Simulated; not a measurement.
Ionisation ladder of iodine, from I XLV to I LIII. Each ion is in the ground configuration listed by NIST, and IE = E(next ion) - E(this ion), with E = 0 for the bare nucleus. All-electron calculation, non-relativistic Kohn-Sham, PBE, spin-polarised, spherical densities, point nucleus; open shells are filled with parallel spins first (spin-orbit coupling, left out, can overturn this in heavy ions); relativity is left out, which matters for an element this heavy. Program: a radial shooting solver on a logarithmic mesh with Libxc functionals.

[
 {"species": "I XLV", "configuration": "[He] 2s2 2p5", "E (hartree)": "-4899.53824", "IE, Delta-SCF (eV)": "7528.0", "-e(HOMO) (eV)": "7420.5", "HOMO": "2p down", "IE, NIST (eV)": "7563", "kind": "theory", "error (eV)": "-35.0"},
 {"species": "I XLVI", "configuration": "[He] 2s2 2p4", "E (hartree)": "-4622.88798", "IE, Delta-SCF (eV)": "7740.4", "-e(HOMO) (eV)": "7635.1", "HOMO": "2p down", "IE, NIST (eV)": "7811", "kind": "theory", "error (eV)": "-70.6"},
 {"species": "I XLVII", "configuration": "[He] 2s2 2p3", "E (hartree)": "-4338.43352", "IE, Delta-SCF (eV)": "8030.3", "-e(HOMO) (eV)": "7917.8", "HOMO": "2p up", "IE, NIST (eV)": "8044", "kind": "theory", "error (eV)": "-13.7"},
 {"species": "I XLVIII", "configuration": "[He] 2s2 2p2", "E (hartree)": "-4043.32407", "IE, Delta-SCF (eV)": "8254.5", "-e(HOMO) (eV)": "8142.7", "HOMO": "2p up", "IE, NIST (eV)": "8601", "kind": "theory", "error (eV)": "-346.5"},
 {"species": "I XLIX", "configuration": "[He] 2s2 2p1", "E (hartree)": "-3739.97725", "IE, Delta-SCF (eV)": "8475.0", "-e(HOMO) (eV)": "8365.7", "HOMO": "2p up", "IE, NIST (eV)": "8867", "kind": "theory", "error (eV)": "-392.0"},
 {"species": "I L", "configuration": "[He] 2s2", "E (hartree)": "-3428.52579", "IE, Delta-SCF (eV)": "8781.8", "-e(HOMO) (eV)": "8700.4", "HOMO": "2s", "IE, NIST (eV)": "9196", "kind": "theory", "error (eV)": "-414.2"},
 {"species": "I LI", "configuration": "[He] 2s1", "E (hartree)": "-3105.80044", "IE, Delta-SCF (eV)": "8991.9", "-e(HOMO) (eV)": "8910.1", "HOMO": "2s up", "IE, NIST (eV)": "9421.1", "kind": "theory", "error (eV)": "-429.2"},
 {"species": "I LII", "configuration": "[He]", "E (hartree)": "-2775.35326", "IE, Delta-SCF (eV)": "37312", "-e(HOMO) (eV)": "36986", "HOMO": "1s", "IE, NIST (eV)": "38717.0", "kind": "theory", "error (eV)": "-1404.9"},
 {"species": "I LIII", "configuration": "1s1", "E (hartree)": "-1404.15914", "IE, Delta-SCF (eV)": "38209", "-e(HOMO) (eV)": "37880", "HOMO": "1s up", "IE, NIST (eV)": "39721.5", "kind": "theory", "error (eV)": "-1512.4"}
]

Reference values: NIST Atomic Spectra Database (exp. = measured, semi-emp. = semi-empirical, theory = theoretical value adopted there). The ionisation energy per charge of the ion left behind rises most, in proportion, at I LII ([He]), from 176.31 to 717.54 eV. Relativity is left out here, which matters for elements this heavy. Open shells are spherical and high-spin; term and fine-structure splittings are not resolved.

Cost: 9 timed runs behind this needed 0.04 to 0.08 s of wall time each (median 0.07 s), on one thread (processor not recorded).
